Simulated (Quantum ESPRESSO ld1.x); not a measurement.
All-electron atom: the californium ion Cf2+ in [Rn] 5f10 (the NIST ground configuration). Calculated with ld1.x of Quantum ESPRESSO 7.5: Dirac Kohn-Sham, PBEsol, spin-unpolarised, spherical densities, point nucleus; open shells fill j = l - 1/2 first.

X-ray form factor f0, the Fourier transform of the density (f0(0) = 96):

| sin(theta)/lambda (1/angstrom) | f0 (electrons) |
|---|---|
| 0.05 | 95.021 |
| 0.1 | 92.281 |
| 0.15 | 88.274 |
| 0.2 | 83.591 |
| 0.25 | 78.738 |
| 0.3 | 74.056 |
| 0.4 | 65.789 |
| 0.5 | 59.056 |
| 0.6 | 53.518 |
| 0.8 | 44.852 |
| 1 | 38.355 |
| 1.25 | 32.112 |
| 1.5 | 27.092 |
| 2 | 19.681 |

The calculation behind this took 1.7 s (wall time) on one thread (processor not recorded).
